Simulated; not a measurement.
```xyz
10

B     1.230    0.643   -0.015
C    -0.206    0.094    0.069
C    -1.179    0.891    0.532
As   -0.726   -1.724   -0.466
H     1.431    1.769    0.344
H     2.141   -0.015   -0.426
H    -0.956    1.909    0.846
H    -2.217    0.576    0.619
H     0.067   -1.723   -1.768
H     0.415   -2.421    0.264
```

Total charge 0; spin multiplicity 1.

(1) List the B3LYP/def2-TZVPP orbital energies in eV. (An estimate is asked.)

Answers

(1) Computed: Occupied: -11588.01, -1464.88, -1309.44, -1309.43, -1309.40, -277.75, -277.07, -190.06, -183.68, -137.23, -137.22, -137.09, -44.44, -44.43, -44.33, -44.33, -44.27, -21.47, -17.53, -15.55, -13.56, -12.31, -10.66, -10.22, -9.21, -8.92, -8.25, -7.06. Lowest empty: -2.44, -0.13, 0.21, 1.00, 1.25, 1.96, 2.31, 2.50.

B3LYP here is the variant with VWN-RPA as its local correlation; programs differ in this.
